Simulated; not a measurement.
Values are calculated unless marked as measured or tabulated.
Species: U4+. Configuration: [Rn] 5f2. Code: a radial shooting solver on a logarithmic mesh with Libxc functionals. Model: Dirac Kohn-Sham, PBE, spin-unpolarised, spherical densities, point nucleus; open shells are shared between the two j in proportion to 2j + 1.

Spin-orbit splittings of the eigenvalues, e(l+1/2) - e(l-1/2), with zeta = 2 splitting/(2l+1) and mean radii in bohr:

shell,occ.,splitting (eV),zeta (eV),<r> j=l-1/2,<r> j=l+1/2
2p,6,3830,2553,0.04576,0.05600
3p,6,882.5,588.3,0.1382,0.1566
3d,10,178.9,71.56,0.1351,0.1405
4p,6,230.1,153.4,0.3183,0.3548
4d,10,42.29,16.91,0.3516,0.3626
4f,14,11.02,3.148,0.3520,0.3574
5p,6,54.50,36.33,0.6944,0.7729
5d,10,8.124,3.249,0.8649,0.8924
5f,2,0.9751,0.2786,1.316,1.342
6p,6,9.888,6.592,1.592,1.785

Cost: the run behind this took 0.2 s (wall time) on one thread (processor not recorded).
